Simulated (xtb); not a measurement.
Method: GFN2-xTB run with xtb.

```
xtb start.xyz --ohess tight --gfn 2 --chrg 0 --uhf 0 --iterations 400

# start.xyz
4

O      1.411530    -0.536826     0.014592
Si    -0.019800     0.010991     0.122180
H     -1.139492    -0.927559    -0.086215
H     -0.252238     1.453394    -0.050557
```

Output:

```
[...]
   gradient norm :     0.0001310 Eh/α   predicted    -0.2978837E-06 (  -9.86%)
   *** GEOMETRY OPTIMIZATION CONVERGED AFTER 6 ITERATIONS ***
  Final Singlepoint                |
           -------------------------------------------------

          ...................................................
          :                      SETUP                      :
          :.................................................:
          :  # basis functions                  16          :
          :  # atomic orbitals                  15          :
          :  # shells                            7          :
          :  # electrons                        12          :
          :  max. iterations                   400          :
          :  Hamiltonian                  GFN2-xTB          :
          :  restarted?                      false          :
          :  GBSA solvation                  false          :
          :  PC potential                    false          :
          :  electronic temp.          300.0000000     K    :
          :  accuracy                    1.0000000          :
          :  -> integral cutoff          0.2500000E+02      :
          :  -> integral neglect         0.1000000E-07      :
          :  -> SCF convergence          0.1000000E-05 Eh   :
          :  -> wf. convergence          0.1000000E-03 e    :
          :  Broyden damping             0.4000000          :
          :  net charge                          0          :
          :  unpaired electrons                  0          :
          ...................................................

 iter      E             dE          RMSdq      gap      omega  full diag
   1     -6.9268490 -0.692685E+01  0.363E-05    4.76       0.0  T
   2     -6.9268490 -0.228262E-12  0.186E-05    4.76    2681.2  T
   3     -6.9268490  0.111022E-12  0.167E-05    4.76    2998.8  T

   *** convergence criteria satisfied after 3 iterations ***

         #    Occupation            Energy/Eh            Energy/eV
      -------------------------------------------------------------
         1        2.0000           -0.7414051             -20.1747
         2        2.0000           -0.5882863             -16.0081
         3        2.0000           -0.4705276             -12.8037
         4        2.0000           -0.4657132             -12.6727
         5        2.0000           -0.4558289             -12.4037
         6        2.0000           -0.4239538             -11.5364 (HOMO)
         7                         -0.2489352              -6.7739 (LUMO)
         8                         -0.1459931              -3.9727
         9                         -0.1191102              -3.2412
        10                         -0.0809873              -2.2038
        11                         -0.0635262              -1.7286
       ...                                ...                  ...
        15                          0.9211074              25.0646
      -------------------------------------------------------------
                  HL-Gap            0.1750186 Eh            4.7625 eV
             Fermi-level           -0.3364445 Eh           -9.1551 eV


         :::::::::::::::::::::::::::::::::::::::::::::::::::::
         ::                     SUMMARY                     ::
         :::::::::::::::::::::::::::::::::::::::::::::::::::::
         :: total energy              -6.869668992706 Eh    ::
         :: gradient norm              0.000129759647 Eh/a0 ::
         :: HOMO-LUMO gap              4.762498702904 eV    ::
         ::.................................................::
         :: SCC energy                -6.926849005825 Eh    ::
         :: -> isotropic ES            0.030369393312 Eh    ::
         :: -> anisotropic ES          0.009511012523 Eh    ::
         :: -> anisotropic XC         -0.014354100719 Eh    ::
         :: -> dispersion             -0.001300383666 Eh    ::
         :: repulsion energy           0.057180013118 Eh    ::
         :: add. restraining           0.000000000000 Eh    ::
         :: total charge              -0.000000000000 e     ::
         :::::::::::::::::::::::::::::::::::::::::::::::::::::

           -------------------------------------------------
          |                Numerical Hessian                |
           -------------------------------------------------
step length          :   0.00500
SCC accuracy         :   0.30000
Hessian scale factor :   1.00000
frozen atoms in %    :   0.00000    0
RMS gradient         :   0.00013
estimated CPU  time      0.00 min
estimated wall time      0.00 min

writing file <hessian>.

 projected vibrational frequencies (cm⁻¹)
eigval :       -0.00    -0.00     0.00     0.00     0.00     0.00
eigval :      582.26   672.94   873.52  1400.01  2280.57  2358.17
           -------------------------------------------------
          |                Property Printout                |
           -------------------------------------------------

    * Orbital Energies and Occupations

         #    Occupation            Energy/Eh            Energy/eV
      -------------------------------------------------------------
         1        2.0000           -0.7414051             -20.1747
         2        2.0000           -0.5882863             -16.0081
         3        2.0000           -0.4705276             -12.8037
         4        2.0000           -0.4657132             -12.6727
         5        2.0000           -0.4558289             -12.4037
         6        2.0000           -0.4239538             -11.5364 (HOMO)
         7                         -0.2489352              -6.7739 (LUMO)
         8                         -0.1459931              -3.9727
         9                         -0.1191102              -3.2412
        10                         -0.0809873              -2.2038
        11                         -0.0635262              -1.7286
        12                          0.0510253               1.3885
        13                          0.5710022              15.5378
        14                          0.7925654              21.5668
        15                          0.9211074              25.0646
      -------------------------------------------------------------
                  HL-Gap            0.1750186 Eh            4.7625 eV
             Fermi-level           -0.3364445 Eh           -9.1551 eV

     #   Z          covCN         q      C6AA      α(0)
     1   8 O        0.771    -0.357    20.868     6.123
     2  14 Si       2.612     0.469   176.577    29.172
     3   1 H        0.920    -0.056     4.252     3.225
     4   1 H        0.920    -0.056     4.251     3.225

 Mol. C6AA /au·bohr⁶  :        465.629207
 Mol. C8AA /au·bohr⁸  :      21070.858092
 Mol. α(0) /au        :         41.744226

Wiberg/Mayer (AO) data.
largest (>0.10) Wiberg bond orders for each atom

 ---------------------------------------------------------------------------
     #   Z sym  total        # sym  WBO       # sym  WBO       # sym  WBO
 ---------------------------------------------------------------------------
     1   8 O    2.351 --     2 Si   2.263
     2  14 Si   4.069 --     1 O    2.263     4 H    0.903     3 H    0.903
Molecule has the following symmetry elements: (C2) 2*(sigma)
It seems to be the C2v point group
     3   1 H    0.997 --     2 Si   0.903
     4   1 H    0.997 --     2 Si   0.903
 ---------------------------------------------------------------------------

Topologies differ in total number of bonds
Writing topology from bond orders to xtbtopo.mol

molecular dipole:
                 x           y           z       tot (Debye)
 q only:       -0.782       0.295      -0.032
   full:       -1.388       0.523      -0.058       3.773
molecular quadrupole (traceless):
                xx          xy          yy          xz          yz          zz
 q only:       -2.486       1.339       0.564      -0.183       0.056       1.922
  q+dip:       -2.628       1.796       1.467      -0.157       0.074       1.161
   full:       -5.283       2.639       0.726      -0.408       0.110       4.557

           -------------------------------------------------
          |                Geometry Summary                 |
           -------------------------------------------------

      molecular mass/u    :       46.1007851
   center of mass at/Å    :        0.4915222      -0.1850978       0.0202930
  moments of inertia/u·Å² :        0.2877662E+01   0.2671446E+02   0.2959213E+02
rotational constants/cm⁻¹ :        0.5858101E+01   0.6310301E+00   0.5696661E+00

 * 3 selected distances

     #   Z          #   Z                                           value/Å
     1   8 O        2  14 Si                                      1.5039394 (max)
     2  14 Si       3   1 H                                       1.4559523 (min)
     2  14 Si       4   1 H                                       1.4559769

 * 2 distinct bonds (by element types)

   Z      Z             #   av. dist./Å        max./Å        min./Å
   1 H   14 Si          2     1.4559646     1.4559769     1.4559523
   8 O   14 Si          1     1.5039394     1.5039394     1.5039394

           -------------------------------------------------
          |               Frequency Printout                |
           -------------------------------------------------
 projected vibrational frequencies (cm⁻¹)
eigval :       -0.00    -0.00     0.00     0.00     0.00     0.00
eigval :      582.26   672.94   873.52  1400.01  2280.57  2358.17
 reduced masses (amu)
   1: 21.57   2: 17.49   3: 21.93   4: 16.44   5: 22.65   6:  1.55   7:  5.70   8:  5.35
   9:  1.68  10: 20.04  11:  2.22  12:  1.68
 IR intensities (km·mol⁻¹)
   1:  0.92   2:  9.93   3:  1.02   4: 19.47   5: 10.80   6:  0.70   7:158.41   8:120.30
   9:110.61  10:196.89  11:438.23  12:106.90
 Raman intensities (Ä⁴*amu⁻¹)
   1:  0.00   2:  0.00   3:  0.00   4:  0.00   5:  0.00   6:  0.00   7:  0.00   8:  0.00
   9:  0.00  10:  0.00  11:  0.00  12:  0.00
 output can be read by thermo (or use thermo option).
 writing <g98.out> molden fake output.
 recommended (thermochemical) frequency scaling factor: 1.0
           -------------------------------------------------
          |             Thermodynamic Functions             |
           -------------------------------------------------

c2v symmetry found (for desy threshold:  0.10E+00) used in thermo

          ...................................................
          :                      SETUP                      :
          :.................................................:
          :  # frequencies                           6      :
          :  # imaginary freq.                       0      :
          :  linear?                             false      :
          :  only rotor calc.                    false      :
          :  symmetry                              c2v      :
          :  rotational number                       2      :
          :  scaling factor                  1.0000000      :
          :  rotor cutoff                   50.0000000 cm⁻¹ :
          :  imag. cutoff                  -20.0000000 cm⁻¹ :
          :.................................................:

    mode    ω/cm⁻¹     T·S(HO)/kcal·mol⁻¹    T·S(FR)/kcal·mol⁻¹   T·S(vib)
   ------------------------------------------------------------------------
   ------------------------------------------------------------------------

   temp. (K)  partition function   enthalpy   heat capacity  entropy
                                   cal/mol     cal/K/mol   cal/K/mol   J/K/mol
 298.15  VIB   1.13                  226.783      2.602      0.995
         ROT  0.182E+04              888.752      2.981     17.900
         INT  0.205E+04             1115.535      5.583     18.895
         TR   0.303E+27             1481.254      4.968     37.393
         TOT                        2596.7892    10.5507    56.2881   235.5094

       T/K    H(0)-H(T)+PV         H(T)/Eh          T*S/Eh         G(T)/Eh
   ------------------------------------------------------------------------
    298.15    0.413825E-02    0.227451E-01    0.267443E-01   -0.399916E-02
   ------------------------------------------------------------------------

         :::::::::::::::::::::::::::::::::::::::::::::::::::::
         ::                  THERMODYNAMIC                  ::
         :::::::::::::::::::::::::::::::::::::::::::::::::::::
         :: total free energy          -6.873668157060 Eh   ::
         ::.................................................::
         :: total energy               -6.869668992707 Eh   ::
         :: zero point energy           0.018606881719 Eh   ::
         :: G(RRHO) w/o ZPVE           -0.022606046072 Eh   ::
         :: G(RRHO) contrib.           -0.003999164354 Eh   ::
         :::::::::::::::::::::::::::::::::::::::::::::::::::::

optimized geometry written to: xtbopt.xyz

           -------------------------------------------------
          | TOTAL ENERGY               -6.869668992707 Eh   |
          | TOTAL ENTHALPY             -6.846923863974 Eh   |
          | TOTAL FREE ENERGY          -6.873668157060 Eh   |
          | GRADIENT NORM               0.000129735769 Eh/α |
          | HOMO-LUMO GAP               4.762498227996 eV   |
           -------------------------------------------------

------------------------------------------------------------------------
```

Cost: very roughly 0.04 core-seconds.
